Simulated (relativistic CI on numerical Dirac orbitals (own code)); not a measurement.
## Energy levels of Ac LXXXIX

Computed by Dirac equation for one electron, model QED (radiative potential, 1s self-energy scaled to tabulated hydrogen-like ionisation energies) (own radial code, finite nucleus).

Configurations in the expansion: 1s, 2s, 2p, 3s, 3p, 3d, 4s, 4p, 4d, 4f, 5s, 5p, 5d, 5f, 5g, 6s, 6p, 6d. Levels of other configurations are missing.

The lowest level is 1s 2S_1/2, with 100 % of that term; Hund's rules for 1s give 2S with J = 1/2, in agreement.

```tsv
No.	Configuration	Term	J	E (Ry)	%	Landé g	Lifetime (s)
1	1s	2S	1/2	0.00	100	1.684	
2	2p	2P°	1/2	6650.76	100	0.584	2.43e-17
3	2s	2S	1/2	6655.16	100	1.920	
4	2p	2P°	3/2	6936.76	100	1.276	2.86e-17
5	3p	2P°	1/2	7973.42	100	0.630	8.85e-17
6	3s	2S	1/2	7974.73	100	1.967	1.09e-15
7	3d	2D	3/2	8058.53	100	0.774	2.01e-16
8	3p	2P°	3/2	8058.73	100	1.308	9.01e-17
9	3d	2D	5/2	8080.83	100	1.176	2.37e-16
10	4p	2P°	1/2	8423.62	100	0.646	2.15e-16
11	4s	2S	1/2	8424.16	100	1.983	1.70e-15
12	4d	2D	3/2	8459.12	100	0.785	4.53e-16
13	4p	2P°	3/2	8459.20	100	1.320	2.08e-16
14	4f	2F°	5/2	8468.58	100	0.843	1.06e-15
15	4d	2D	5/2	8468.61	100	1.187	5.39e-16
16	4f	2F°	7/2	8473.09	100	1.130	1.12e-15
17	5p	2P°	1/2	8626.77	100	0.654	4.27e-16
18	5s	2S	1/2	8627.04	100	1.990	2.78e-15
19	5d	2D	3/2	8644.74	100	0.790	8.61e-16
20	5p	2P°	3/2	8644.78	100	1.325	4.00e-16
21	5f	2F°	5/2	8649.59	100	0.848	2.02e-15
22	5d	2D	5/2	8649.60	100	1.192	1.03e-15
23	5g	2G	7/2	8651.90	100	0.880	3.59e-15
24	5f	2F°	7/2	8651.91	100	1.135	2.14e-15
25	5g	2G	9/2	8653.27	100	1.103	3.67e-15
26	6p	2P°	1/2	8735.02	100	0.657	7.45e-16
27	6s	2S	1/2	8735.18	100	1.994	4.39e-15
28	6d	2D	3/2	8745.32	100	0.793	1.46e-15
29	6p	2P°	3/2	8745.34	100	1.328	6.86e-16
30	6d	2D	5/2	8748.13	100	1.194	1.75e-15
```

Energies count from the lowest computed level; ° marks odd parity; lifetimes are radiative, by E1, M1, E2, M2 decay to levels of this space only; some are left blank where a channel outside the calculation adds to the decay or the decay crosses a small, uncertain gap.

A run of the calculation behind this took 1.2 s on one thread (processor not recorded).
